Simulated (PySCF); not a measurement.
CH8B3N3

CH8B3N3 is a molecule, neutral, singlet. The structure, one conformer, was relaxed in the gas phase by PBE0-D3(BJ)/def2-SVP. No frequency run checks that it is a minimum.

SMILES: CB1NBNBN1

```csv
atom,x (Å),y (Å),z (Å)
N1,-0.252,-1.139,0.530
B2,-1.635,-0.824,0.667
N3,-2.061,0.471,0.247
B4,-1.157,1.433,-0.295
N5,0.213,1.057,-0.406
B6,0.717,-0.224,-0.002
C7,2.250,-0.588,-0.107
H8,0.063,-2.054,0.824
H9,-2.419,-1.626,1.122
H10,-3.038,0.715,0.335
H11,-1.539,2.526,-0.647
H12,0.863,1.731,-0.789
H13,2.727,-0.141,-0.994
H14,2.434,-1.673,-0.135
H15,2.788,-0.194,0.773
```

Shieldings: GIAO PBE0/pcSseg-1. Shifts are against computed references at the same level: C TMS (σ 184.4 ppm), H TMS (σ 31.27 ppm). Core levels by delta-SCF with SCAN, pcX-2 on the ionised atom and pcseg-1 elsewhere, spin-free X2C; from the vacuum level, for chosen atoms.

Task: Give the NMR and core-level values of the distinct atoms.

Result: 
```json
{"atoms": "N1", "bonded to": "2 B + 1 H", "σ (ppm)": "120.6", "δ (ppm)": "-", "core level (eV)": "1s 404.44"}
{"atoms": "B2", "bonded to": "2 N + 1 H", "σ (ppm)": "73.2", "δ (ppm)": "-", "core level (eV)": "1s 195.63"}
{"atoms": "N3", "bonded to": "2 B + 1 H", "σ (ppm)": "122.2", "δ (ppm)": "-", "core level (eV)": "-"}
{"atoms": "B4", "bonded to": "2 N + 1 H", "σ (ppm)": "73.2", "δ (ppm)": "-", "core level (eV)": "-"}
{"atoms": "N5", "bonded to": "2 B + 1 H", "σ (ppm)": "121.6", "δ (ppm)": "-", "core level (eV)": "1s 404.43"}
{"atoms": "B6", "bonded to": "1 C + 2 N", "σ (ppm)": "68.3", "δ (ppm)": "-", "core level (eV)": "1s 195.64"}
{"atoms": "C7", "bonded to": "1 B + 3 H", "σ (ppm)": "182.1", "δ (ppm)": "2.3", "core level (eV)": "1s 290.00"}
{"atoms": "H8", "bonded to": "1 N", "σ (ppm)": "25.97", "δ (ppm)": "5.30", "core level (eV)": "-"}
{"atoms": "H9", "bonded to": "1 B", "σ (ppm)": "26.55", "δ (ppm)": "4.72", "core level (eV)": "-"}
{"atoms": "H10", "bonded to": "1 N", "σ (ppm)": "25.77", "δ (ppm)": "5.50", "core level (eV)": "-"}
{"atoms": "H11", "bonded to": "1 B", "σ (ppm)": "26.55", "δ (ppm)": "4.72", "core level (eV)": "-"}
{"atoms": "H12", "bonded to": "1 N", "σ (ppm)": "26.03", "δ (ppm)": "5.24", "core level (eV)": "-"}
{"atoms": "H13 H14 H15", "bonded to": "1 C", "σ (ppm)": "30.87", "δ (ppm)": "0.39", "core level (eV)": "-"}
```

Values are those of this one static structure, with the three H of a rotating XH3 group averaged; atoms that internal rotation interchanges would show their mean in an NMR spectrum.

The core-hole states of B2, B6 are spin-contaminated (⟨S²⟩ 0.81, 0.80 against 0.75 for a pure doublet), so those values and differences from them are less sure.

Task: By CAM-B3LYP/def2-SVPD (TDDFT singlets, Tamm-Dancoff triplets, ionisation by delta-SCF), where does absorption start, and what does vertical ionisation take?

Result: The lowest singlet lies at 6.97 eV (f 0.005), the strongest of the first 6 at 8.02 eV (f 0.076), the lowest triplet at 6.57 eV; vertical ionisation takes 10.08 eV.

The 3 runs behind this took 4.4 min in all, one thread each of Arm Neoverse V2 on a shared host, launched as `OMP_NUM_THREADS=1 python cluster_run.py task.json out`.
